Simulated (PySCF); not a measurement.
## W(CO)6 ([O+]#[C-]->[W](<-[C-]#[O+])(<-[C-]#[O+])(<-[C-]#[O+])(<-[C-]#[O+])<-[C-]#[O+], C$_{6}$O$_{6}$W): shieldings with and without spin–orbit coupling

Geometry (Å), atoms numbered from 1 in this order:
```xyz
13

W     0.0005   -0.0005   -0.0003
C    -0.0103   -0.0031    2.0100
O    -0.0181   -0.0046    3.1469
C     0.0098    0.0036   -2.0106
O     0.0159    0.0079   -3.1473
C     2.0110    0.0084    0.0059
O     3.1478    0.0135    0.0075
C    -2.0099   -0.0092   -0.0078
O    -3.1466   -0.0149   -0.0120
C    -0.0096    2.0099    0.0030
O    -0.0173    3.1466    0.0055
C     0.0108   -2.0105   -0.0014
O     0.0162   -3.1473    0.0004
```

Calculated values (PySCF 2.14 with density-fitted X2C routines): GIAO shieldings, PBE/pcJ-1 (dyall-v2z on W), no solvent, finite nuclei, structure from GFN2-xTB. The geometry comes from tight binding, so the shape of the complex may be an artefact.

Equivalent atoms are averaged.

Isotropic shieldings, scalar-relativistic X2C:
```
              atoms  σ (ppm)
                 W1     5066
O3/O5/O7/O9/O11/O13    -65.1
C2/C4/C6/C8/C10/C12    -17.6
```

(1) Give the shieldings of the two-component calculation and the changes.

(2) How much does spin–orbit coupling lower the total energy, and what happens to the HOMO–LUMO gap?

Results:

(1) 
```json
{"atoms": "W1", "place against the nearest atom past Zn": "itself", "spin change": "+3587", "σ, full (ppm)": "8653"}
{"atoms": "O3/O5/O7/O9/O11/O13", "place against the nearest atom past Zn": "2 bonds away", "spin change": "+0.5", "σ, full (ppm)": "-64.6"}
{"atoms": "C2/C4/C6/C8/C10/C12", "place against the nearest atom past Zn": "bonded", "spin change": "+10.0", "σ, full (ppm)": "-7.7"}
```

Spin change: spin–orbit X2C less spin-free X2C; at a heavy nucleus it also holds the spin-dependent field terms, which shield all compounds of the element alike (a few ppm at F already). At C2/C4/C6/C8/C10/C12 (bonded): shielded by 10.0 ppm, so its chemical shift falls against a spin-free estimate.

(2) With screened-nuclear spin–orbit coupling the energy falls by 325.9 eV, nearly all of it in the cores of the heavy atoms; the gap goes from 3.75 to 3.61 eV.

Run times: of two timed runs behind this (PBE/pcJ-1 W:dyall-v2z NMR shielding; inputs of 13 atoms), the shorter needed 63 s of wall time and the longer 3.2 min, on 2 threads of Intel Xeon 6975P-C. The hosts were shared with other jobs, which can slow a run.
